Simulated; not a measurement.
Gas-phase electronic energies from the program, PBE0-D4/def2-TZVP geometries. CBS: MP2 limit from def2 TZ/QZ plus the TZ coupled-cluster correction, frozen cores. This one scheme is used for every species. DFT in def2-TZVPP. def2 core potentials past Kr. For Sb outer-core shells are correlated without core-valence functions, which leaves a few kJ/mol of doubt a bond. Each species was taken in one conformer, which may not be the lowest.

Consider the silylene formation by 1,1-elimination: `C[SiH2][CH2][SbH2]` → `C[CH2][SbH2]` + `[SiH2]`.

`C[SiH2][CH2][SbH2]`:

Z-matrix (Å, degrees):
```
C
Si 1 1.872
H 1 1.093 2 110.9
H 1 1.093 2 111.5 3 120.6
H 1 1.093 2 110.6 3 -119.6
C 2 1.868 1 111.5 3 -58.2
H 2 1.489 1 109.9 3 -178.8
H 2 1.493 1 108.9 3 63.3
Sb 6 2.173 2 113.0 1 -52.2
H 6 1.093 2 110.6 1 67.2
H 6 1.091 2 110.3 1 -173.4
H 9 1.710 6 94.9 2 -125.0
H 9 1.713 6 94.4 2 -33.7
```

`C[CH2][SbH2]`:

Cartesian coordinates in Å:
```
C 0.516 -0.983 0.148
C 0.599 0.431 -0.392
Sb -1.185 1.634 -0.116
H 1.450 -1.529 -0.027
H -0.291 -1.545 -0.330
H 0.324 -0.989 1.223
H 0.797 0.438 -1.467
H 1.410 0.993 0.080
H -1.382 1.162 1.518
H -2.237 0.388 -0.637
```

`[SiH2]`:

Z-matrix (Å, degrees):
```
Si
H 1 1.525
H 1 1.525 2 91.2
```

```csv
level,ΔE (eV)
r2SCAN,3.17
PBE0,3.00
```

Q: What does CCSD(T)/CBS give? (Estimate.)

A: the program gave: +2.99 eV. The listed levels differ from it by 0.18, 0.01 eV.

Largest T1 diagnostic among the species: 0.014.

In def2-TZVPP, CCSD(T) changes the Hartree–Fock value by +0.21 eV (the triples alone add +0.06 eV) and MP2 changes it by +0.45 eV. Leaving LDA and LC-ωPBE aside and taking each functional with its dispersion term where it has one, the values, not all of them listed here, spread over 0.42 eV, from BLYP-D4 to r2SCAN0-D4. LDA lies +0.36 eV from PBE without D4.

CCSD(T)/CBS has its own doubt, a few kJ/mol and more with outer-core shells, so smaller differences from it don't rank the levels.

Wall-clock times of runs on species here (3 to 13 atoms): BLYP-D4/def2-TZVPP single point (3 runs), 0.25 to 2.8 s each; PBE0-D4/def2-TZVPP single point (3 runs), 0.25 to 3.9 s each; PBE0-D4/def2-TZVP relaxation (3 runs), 1.3 to 96 s each; CCSD(T)/def2-TZVPP single point (3 runs), 0.35 s to 2.8 min each. They ran on 2 to 4 threads of Intel Xeon Platinum 8488C (where recorded). Some hosts were shared with other jobs. The program was a development build.
